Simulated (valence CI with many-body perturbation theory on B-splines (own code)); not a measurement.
**Rg⁹⁷⁺: E2, M1, M2 decay**

Method: configuration interaction combined with many-body perturbation theory (CI+MBPT): four valence electrons over a frozen Dirac-Fock core [Ne], a basis of 11 s, 11 p, 9 d, 7 f, 5 g, 2 h, 1 i functions for each j, with the one-electron correlation potential Σ1, the two-electron term Σ2, the three-electron term Σ3, Breit, model QED; selected CI, second order for the rest (own B-spline code, finite nucleus).

No measured spectrum was set against this ion. As an estimate, large intervals hold to a few tenths of a per cent, small ones and those within an open d or f shell to about a per cent. The start configuration was taken from a lighter ion of the sequence.

Lines 1 to 33 of 33 in falling wavelength, among levels below 57911 × 10³ cm⁻¹, chosen from the decays that carry over 1 % of a level's rate. Wavelengths and rates use the calculated energies. Electric multipoles are in the length gauge, E1 and E2 with the static RPA response of the core. S is in atomic units (e²a₀⁴ for E2 and M2, e²a₀⁶ for E3), for M1 in squared Bohr magnetons. Weak lines are less certain than strong ones. Lines between different terms over intervals too small for the method are left out, as are lines whose strength nearly cancels. The highest levels of a list are the least certain.

Levels are named by their leading jj configuration (3d3/2^4 stands for four electrons in 3d with j = 3/2), which in mixed levels can hold well under half, so a name can repeat and another be missing. Letters in brackets count levels of one name in rising energy.

| λ vac (Å) | Upper | Lower | Type | A (s⁻¹) | S (a.u.) |
| --- | --- | --- | --- | --- | --- |
| 23.96 | (3s 3p1/2 3p3/2 3d5/2) J=5 | (3s 3p1/2 3p3/2 3d3/2) J=4 | M1 | 8.08e+08 | 4.53e+00 |
| 4.484 | (3s 3p1/2 3p3/2 3d5/2) J=4 [a] | (3s 3p1/2^2 3d5/2) J=3 | M1 | 9.55e+10 | 2.87e+00 |
| 4.442 | (3s 3p1/2 3p3/2 3d3/2) J=3 [a] | (3s 3p1/2^2 3d3/2) J=2 | M1 | 5.02e+10 | 1.14e+00 |
| 4.440 | (3s 3p1/2 3p3/2 3d3/2) J=0 | (3s 3p1/2^2 3d3/2) J=1 | M1 | 9.85e+10 | 3.20e-01 |
| 4.435 | (3s 3p1/2 3p3/2 3d3/2) J=1 [a] | (3s 3p1/2^2 3d3/2) J=1 | M1 | 9.25e+10 | 8.98e-01 |
| 4.425 | (3s 3p1/2 3p3/2 3d5/2) J=5 | (3s 3p1/2^2 3d5/2) J=3 | E2 | 1.55e+10 | 2.58e-04 |
| 4.408 | (3s 3p1/2 3p3/2 3d5/2) J=1 [a] | (3s 3p1/2^2 3d5/2) J=2 | M1 | 8.78e+10 | 8.36e-01 |
| 4.404 | (3s 3p1/2 3p3/2 3d5/2) J=3 [a] | (3s 3p1/2^2 3d5/2) J=3 | M1 | 6.37e+10 | 1.41e+00 |
| 4.397 | (3s^2 3p3/2 3d5/2) J=4 | (3s^2 3p1/2 3d5/2) J=3 | M1 | 9.04e+10 | 2.56e+00 |
| 4.397 | (3s^2 3p3/2 3d5/2) J=4 | (3s^2 3p1/2 3d5/2) J=3 | E2 | 6.51e+09 | 8.60e-05 |
| 4.396 | (3s 3p1/2 3p3/2 3d3/2) J=4 | (3s 3p1/2^2 3d3/2) J=2 | E2 | 1.71e+10 | 2.26e-04 |
| 4.389 | (3s^2 3p3/2 3d5/2) J=4 | (3s^2 3p1/2 3d5/2) J=2 | E2 | 1.22e+10 | 1.60e-04 |
| 4.378 | (3s^2 3p1/2 3p3/2) J=1 | (3s^2 3p1/2^2) J=0 | M1 | 1.19e+11 | 1.11e+00 |
| 4.360 | (3s^2 3p3/2 3d5/2) J=2 | (3s^2 3p1/2 3d5/2) J=2 | M1 | 7.03e+10 | 1.08e+00 |
| 4.358 | (3s^2 3p1/2 3p3/2) J=2 | (3s^2 3p1/2^2) J=0 | E2 | 1.60e+10 | 1.12e-04 |
| 4.350 | (3s^2 3p3/2^2) J=2 | (3s^2 3p1/2 3p3/2) J=2 | M1 | 9.04e+10 | 1.38e+00 |
| 4.350 | (3s^2 3p3/2^2) J=2 | (3s^2 3p1/2 3p3/2) J=2 | E2 | 2.82e+10 | 1.96e-04 |
| 4.331 | (3s^2 3p3/2^2) J=2 | (3s^2 3p1/2 3p3/2) J=1 | M1 | 9.04e+10 | 1.36e+00 |
| 4.331 | (3s^2 3p3/2^2) J=2 | (3s^2 3p1/2 3p3/2) J=1 | E2 | 1.22e+10 | 8.27e-05 |
| 4.299 | (3s^2 3p3/2^2) J=0 | (3s^2 3p1/2 3p3/2) J=2 | E2 | 4.19e+10 | 5.49e-05 |
| 4.285 | (3s^2 3p3/2 3d5/2) J=1 | (3s^2 3p1/2 3d5/2) J=2 | M1 | 9.17e+10 | 8.02e-01 |
| 4.280 | (3s^2 3p3/2^2) J=0 | (3s^2 3p1/2 3p3/2) J=1 | M1 | 1.86e+11 | 5.41e-01 |
| 3.965 | (3s 3p1/2 3p3/2 3d5/2) J=5 | (3s^2 3p1/2 3d5/2) J=3 | M2 | 6.96e+08 | 6.70e-06 |
| 3.514 | (3s 3p1/2 3p3/2 3d3/2) J=4 | (3s^2 3p1/2 3p3/2) J=2 | E2 | 3.39e+10 | 1.46e-04 |
| 3.500 | (3s 3p1/2 3d3/2^2) J=3 | (3s^2 3p1/2 3d3/2) J=2 | E2 | 5.38e+10 | 1.77e-04 |
| 3.490 | (3s 3p1/2^2 3d3/2) J=2 | (3s^2 3p1/2^2) J=0 | E2 | 4.23e+10 | 9.78e-05 |
| 3.481 | (3p1/2^2 3d3/2^2) J=2 | (3s 3p1/2^2 3d3/2) J=2 | E2 | 8.10e+10 | 1.85e-04 |
| 3.468 | (3p1/2^2 3d3/2^2) J=2 | (3s 3p1/2^2 3d3/2) J=1 | E2 | 3.69e+10 | 8.26e-05 |
| 3.437 | (3p1/2^2 3d3/2^2) J=0 | (3s 3p1/2^2 3d3/2) J=2 | E2 | 1.24e+11 | 5.31e-05 |
| 3.045 | (3s 3p1/2 3p3/2 3d5/2) J=3 [a] | (3s^2 3p1/2 3p3/2) J=1 | E2 | 5.33e+10 | 8.73e-05 |
| 3.027 | (3s 3p1/2 3p3/2 3d5/2) J=1 [a] | (3s^2 3p1/2 3p3/2) J=1 | E2 | 1.13e+11 | 7.69e-05 |
| 3.013 | (3s 3p1/2^2 3d5/2) J=2 | (3s^2 3p1/2^2) J=0 | E2 | 1.49e+11 | 1.66e-04 |
| 2.999 | (3s 3p1/2 3p3/2 3d5/2) J=0 | (3s^2 3p1/2 3p3/2) J=2 | E2 | 1.47e+11 | 3.19e-05 |

Run time: the calculation behind this took 3 min of wall time on one thread of Arm Neoverse V2. The host was shared with other jobs, which can slow a run.
